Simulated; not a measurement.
A set of 12 reactions (ligand exchange), with CCSD(T)/CBS values in kJ/mol:

```
                                                                    reaction      ΔE
                                       `CN(C)BN` + `NC=O` → `NBNC=O` + `CNC`    19.7
        `O[SiH](Cl)C#C[SiH](Cl)Cl` + HCl → `O[SiH](Cl)Cl` + `C#C[SiH](Cl)Cl`   -65.4
        `B[O][Al]([Cl])[Cl]` + `CC(N)=O` → `BNC(C)=O` + `[OH][Al]([Cl])[Cl]`    17.3
                            `OB[NH][GaH2]` + `BCS` → `BCSBO` + `[NH2][GaH2]`    -5.6
                 `[SnH3][SiH]1CO1` + `[AsH3]` → `[AsH2][SiH]1CO1` + `[SnH4]`    -3.0
                               `B[C](=C)[SnH3]` + H–F → `[F][SnH3]` + `BC=C`   -66.9
                                       `F[SiH2]F` + `SS` → `F[SiH2]SS` + H–F    85.3
              `[OH][GaH][CH2][AlH2]` + HCl → `[OH][GaH][Cl]` + `[CH3][AlH2]`  -106.8
                `[CH3][AlH][Br]` + `O[SiH2]O` → `[CH3][AlH][O][SiH2]O` + HBr     8.4
                         `BC1=CB1` + `CN[SiH2]N` → `BN(C)[SiH2]N` + `B1C=C1`   -88.4
            `[SiH3][SbH][SiH3]` + `C1NCS1` → `[SiH3]N1CSC1` + `[SiH3][SbH2]`    -0.9
`[SiH3][SiH2][BH][GeH3]` + `O[SiH2]O` → `O[SiH2][O][GeH3]` + `B[SiH2][SiH3]`   -29.7
```

Calculated with an electronic-structure code (gas phase, PBE0-D4/def2-TZVP geometries, no zero-point term in ΔE). CBS: MP2 limit from def2 TZ/QZ plus the TZ coupled-cluster correction, frozen cores. This one scheme is used for every species. DFT in def2-TZVPP. B3LYP here is the variant with VWN-RPA as its local correlation; programs differ in this. def2 core potentials past Kr. For As, Br, Ga, Ge, Sb, Sn outer-core shells are correlated without core-valence functions, which leaves a few kJ/mol of doubt a bond. Scalar relativity is left out up to krypton. Each species was taken in one conformer, which may not be the lowest. Close contacts that the SMILES don't draw, and that count in the energies: Ga···O 2.21 Å in `OB[NH][GaH2]`; S···B 2.14 Å in `BCSBO`.

Question: Give the mean, mean absolute and largest difference (level minus CCSD(T)/CBS, kJ/mol) for: PBE-D4, r2SCAN-D4, PBE0-D4, ωB97X-V, ωB97M-V, B2PLYP, PBE0, B3LYP, SCS-MP2/def2-TZVPP, HF/def2-QZVPP, MP2/def2-QZVPP, SCS-MP2/def2-QZVPP, MP2/CBS(def2), CCSD/CBS(def2). (An estimate is asked.)

Answer: Computed: 
| level | mean | mean absolute | largest |
| --- | --- | --- | --- |
| PBE-D4 | 0.2 | 8.1 | -23.1 |
| r2SCAN-D4 | -1.4 | 5.5 | -15.7 |
| PBE0-D4 | 0.2 | 5.6 | -9.6 |
| ωB97X-V | -2.8 | 5.6 | -15.8 |
| ωB97M-V | -2.4 | 4.2 | -11.0 |
| B2PLYP | -2.6 | 6.1 | -15.4 |
| PBE0 | 0.0 | 6.0 | 11.4 |
| B3LYP | -2.5 | 8.1 | -26.1 |
| SCS-MP2/def2-TZVPP | -2.4 | 5.9 | -15.8 |
| HF/def2-QZVPP | -5.6 | 22.8 | 47.3 |
| MP2/def2-QZVPP | -0.7 | 2.8 | 7.5 |
| SCS-MP2/def2-QZVPP | -2.1 | 4.8 | -14.5 |
| MP2/CBS(def2) | -0.3 | 3.3 | -8.6 |
| CCSD/CBS(def2) | -0.2 | 3.1 | 9.4 |

The largest T1 diagnostic in the set is 0.016, for `NC=O` (customary mark 0.02).

CCSD(T)/CBS is a level of theory with its own doubt, and the functionals carry their triple-zeta basis error, so these figures describe this set and don't rank the functionals.

Wall times of runs on species here (2 to 14 atoms): PBE-D4/def2-TZVPP single point (45 runs), 0.2 to 6 s each on 2 to 4 threads, plus one NVIDIA H100 GPU for one of the runs; r2SCAN-D4/def2-TZVPP single point (45 runs), 0.5 to 13 s each on 2 to 4 threads, plus one NVIDIA H100 GPU for one of the runs; wB97X-V/def2-TZVPP single point (45 runs), 0.4 to 18 s each on 2 to 4 threads, plus one NVIDIA H100 GPU for one of the runs; CCSD(T)/def2-QZVPP single point (13 runs), 0.75 s to 6.2 min each on 2 to 4 threads, plus one NVIDIA H100 GPU for 4 of the runs; MP2/def2-QZVPP single point (31 runs), 3.6 to 48 s each on 2 to 4 threads, plus one NVIDIA H100 GPU for one of the runs; PBE0-D4/def2-TZVP vibrational analysis (36 runs), 1.2 s to 4.8 min each on 2 to 4 threads, plus one NVIDIA H100 GPU for one of the runs. They ran on various AMD EPYC, Arm Neoverse and Intel Xeon processors (where recorded). Some hosts and some GPUs were shared, so the times are rough. The program was a development build.
